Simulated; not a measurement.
Values are calculated unless marked as measured or tabulated.
The francium ion Fr5+, configuration [Hg] 6p2 (the NIST ground configuration).

Code: a radial shooting solver on a logarithmic mesh with Libxc functionals. Model: Dirac Kohn-Sham, BLYP, spin-unpolarised, spherical densities, finite nucleus; open shells fill j = l - 1/2 first; Fermi nuclear charge, rms radius 5.6951 fm.

Energy parts (hartree):
| part | energy |
|---|---|
| total | -24314.2460 |
| kinetic | 28947.9329 |
| electron-nucleus | -61886.8844 |
| Hartree | 9057.0773 |
| exchange-correlation | -432.3718 |

Orbitals (lengths in bohr, moments of r in powers of bohr):
| orbital | occ. | eigenvalue (hartree) | <r^2> | <1/r> | small-component weight |
|---|---|---|---|---|---|
| 1s1/2 | 2 | -3717.675 | 0.0003058 | 111.3 | 1.12e-01 |
| 2s1/2 | 2 | -681.0884 | 0.004546 | 27.82 | 2.61e-02 |
| 2p1/2 | 2 | -656.0800 | 0.003164 | 27.79 | 2.62e-02 |
| 2p3/2 | 4 | -549.1558 | 0.004337 | 21.37 | 2.26e-02 |
| 3s1/2 | 2 | -169.4348 | 0.02940 | 10.17 | 8.87e-03 |
| 3p1/2 | 2 | -157.9821 | 0.02654 | 10.09 | 8.83e-03 |
| 3p3/2 | 4 | -133.7215 | 0.03276 | 8.398 | 7.78e-03 |
| 3d3/2 | 4 | -115.0361 | 0.02477 | 8.301 | 7.67e-03 |
| 3d5/2 | 6 | -109.9794 | 0.02644 | 7.941 | 7.40e-03 |
| 4s1/2 | 2 | -42.44307 | 0.1385 | 4.345 | 3.14e-03 |
| 4p1/2 | 2 | -37.35699 | 0.1391 | 4.238 | 3.04e-03 |
| 4p3/2 | 4 | -31.21778 | 0.1684 | 3.654 | 2.64e-03 |
| 4d3/2 | 4 | -22.96456 | 0.1710 | 3.467 | 2.43e-03 |
| 4d5/2 | 6 | -21.82207 | 0.1806 | 3.341 | 2.33e-03 |
| 4f5/2 | 6 | -11.03144 | 0.1837 | 3.044 | 1.98e-03 |
| 4f7/2 | 8 | -10.75118 | 0.1890 | 2.997 | 1.94e-03 |
| 5s1/2 | 2 | -10.03270 | 0.6291 | 1.876 | 9.35e-04 |
| 5p1/2 | 2 | -8.15939 | 0.6979 | 1.762 | 8.46e-04 |
| 5p3/2 | 4 | -6.83712 | 0.8500 | 1.549 | 7.14e-04 |
| 5d3/2 | 4 | -4.11960 | 1.155 | 1.311 | 5.32e-04 |
| 5d5/2 | 6 | -3.93361 | 1.226 | 1.266 | 5.04e-04 |
| 6s1/2 | 2 | -2.81823 | 3.072 | 0.7916 | 2.24e-04 |
| 6p1/2 | 2 | -2.28888 | 3.776 | 0.7080 | 1.83e-04 |
| 6p3/2 | 0 | -2.05509 | 4.532 | 0.6369 | 1.56e-04 |

The highest occupied level is 6p1/2 at -62.284 eV. The electron density at the nucleus is 4.089e+06 e/bohr^3. Summed over all electrons, <r^2> = 37.87 bohr^2, which gives a Langevin (diamagnetic) susceptibility term of -30 x 10^-6 cm^3/mol.

The run behind this took 0.18 s of wall time on one thread (processor not recorded).
